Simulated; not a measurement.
Reactions of `O[SiH2][AlH][SnH3]`.

Isolated molecules relaxed with PBE0-D4/def2-TZVP; ΔE leaves out vibrations. CCSD(T)/CBS adds triple-zeta CCSD(T) − MP2 to the extrapolated MP2 energy (def2 sets, frozen cores). This one scheme is used for every species. Elements past krypton have def2 core potentials. For Sn outer-core shells are correlated without core-valence functions, which leaves a few kJ/mol of doubt a bond. One conformer a species, not always the lowest.

```tsv
reaction	CCSD(T)/CBS(def2) (kJ/mol)
`O[SiH2][AlH][SnH3]` + CH₄ → `[CH3][AlH][SnH3]` + `O[SiH3]`	0
`O[SiH2][AlH][SnH3]` + H₂ → `[SiH3][AlH][SnH3]` + H₂O	50
`O[SiH2][AlH][SnH3]` + H₂ → `O[SiH2][AlH2]` + `[SnH4]`	?
`O[SiH2][AlH][SnH3]` + `OCS` → `SC[O][SnH3]` + `O[SiH2][AlH2]`	12
`O[SiH2][AlH][SnH3]` + CH₃OH → `C[O][SnH3]` + `O[SiH2][AlH2]`	?
`O[SiH2][AlH][SnH3]` + SiH₄ → `[SiH3][AlH][SnH3]` + `O[SiH3]`	-12
```

Q: Fill in the missing values. (Best estimate.)

A: the program gave: `O[SiH2][AlH][SnH3]` + H₂ → `O[SiH2][AlH2]` + `[SnH4]`: +35.0 kJ/mol; `O[SiH2][AlH][SnH3]` + CH₃OH → `C[O][SnH3]` + `O[SiH2][AlH2]`: +36.0 kJ/mol.

Largest T1 diagnostic: 0.014, for `[SiH3][AlH][SnH3]`.

Wall times of runs on species here (2 to 11 atoms): PBE0-D4/def2-TZVP relaxation (14 runs), 0.15 to 83 s each; PBE0-D4/def2-TZVP vibrational analysis (13 runs), 0.15 s to 2.8 min each. They ran on 2 to 4 threads of various AMD EPYC, Arm Neoverse and Intel Xeon processors (where recorded). Some hosts were shared with other jobs. The program was a development build.
